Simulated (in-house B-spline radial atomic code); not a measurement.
The outermost shell (largest non-relativistic mean radius) with and without relativity; Dirac values are averaged over j. Computed with a B-spline radial code for spherical atoms: non-relativistic Hartree-Fock and Dirac-Hartree-Fock, averages of the configuration (point nuclei without relativity, finite nuclei with it).

For ions that NIST doesn't list, the configuration is carried over from the isoelectronic series.

```
ion       configuration  outermost shell  radius non-relativistic (bohr)  radius Dirac (bohr)  radius change (%)  level non-relativistic (eV)  level Dirac (eV)  spin-orbit splitting (eV)
 F+        [He] 2s2 2p4               2p                          0.9736              0.97343          -0.017422                      -38.704           -38.693                   0.076582
Fm+       [Rn] 5f12 7s1               7s                          4.3993               3.7005            -15.883                       -9.698           -11.617                          -
Lr+       [Rn] 5f14 7s2               7s                          3.9452               3.3248            -15.726                      -11.091           -13.297                          -
Cn+  [Rn] 5f14 6d10 7s1               7s                          3.2944               2.3741            -27.937                      -13.290           -21.268                          -
```

Time and hardware: 8 timed runs behind this needed 0.04 to 2.5 s of wall time each (median 0.48 s), on one thread (processor not recorded).
